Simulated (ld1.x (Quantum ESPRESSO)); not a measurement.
## Logarithmic derivatives: H (Z = 1), PAW

H, PAW, made with ld1.x (Quantum ESPRESSO) 7.5 (PBE, scalar-relativistic). Core none, reference 1s1. Waves: 1s (bound): rcut 0.85, rcutus 1.00 bohr; 1s channel at 0.95 Ry: rcut 0.85, rcutus 1.00 bohr. Local part: all-electron potential smoothed inside 0.90 bohr (lloc = -1). Core correction: none. Augmentation charge: BG, radius 0.95 bohr.

The phase is arctan(r·u′/u) with u = r·R(r), unwrapped; energies in Ry, scanned from -2 to 5 Ry. A pole is an energy at which the radial function vanishes at the test radius. The pseudo phase is shifted by a multiple of π to meet the all-electron one at the reference energy, and phase errors are pseudo minus all-electron; the curves can meet again beyond the range given. Levels narrower than the energy grid can be missing from the lists of poles.

| channel | radius (bohr) | reference energy (Ry) | poles, all-electron | poles, pseudo | unbroken range about the reference energy with phases within 0.05 rad | phase error 1 Ry above the reference energy (rad) |
| --- | --- | --- | --- | --- | --- | --- |
| s | 1.10 | -0.48 | 4.10 | 4.10 | the whole range | +0.000 |

Phases in the s channel:

```json
{"E (Ry)": "-2.00", "all-electron": "0.712", "pseudo": "0.712"}
{"E (Ry)": "-1.52", "all-electron": "0.550", "pseudo": "0.550"}
{"E (Ry)": "-1.04", "all-electron": "0.318", "pseudo": "0.318"}
{"E (Ry)": "-0.56", "all-electron": "0.003", "pseudo": "0.003"}
{"E (Ry)": "-0.08", "all-electron": "-0.364", "pseudo": "-0.364"}
{"E (Ry)": "0.40", "all-electron": "-0.701", "pseudo": "-0.701"}
{"E (Ry)": "0.88", "all-electron": "-0.957", "pseudo": "-0.957"}
{"E (Ry)": "1.36", "all-electron": "-1.139", "pseudo": "-1.139"}
{"E (Ry)": "1.84", "all-electron": "-1.268", "pseudo": "-1.268"}
{"E (Ry)": "2.32", "all-electron": "-1.363", "pseudo": "-1.363"}
{"E (Ry)": "2.80", "all-electron": "-1.436", "pseudo": "-1.436"}
{"E (Ry)": "3.28", "all-electron": "-1.494", "pseudo": "-1.494"}
{"E (Ry)": "3.76", "all-electron": "-1.541", "pseudo": "-1.541"}
{"E (Ry)": "4.24", "all-electron": "-1.582", "pseudo": "-1.582"}
{"E (Ry)": "4.72", "all-electron": "-1.618", "pseudo": "-1.618"}
```

Timing: the run behind this took 0.34 s (wall time) on one thread (processor not recorded).
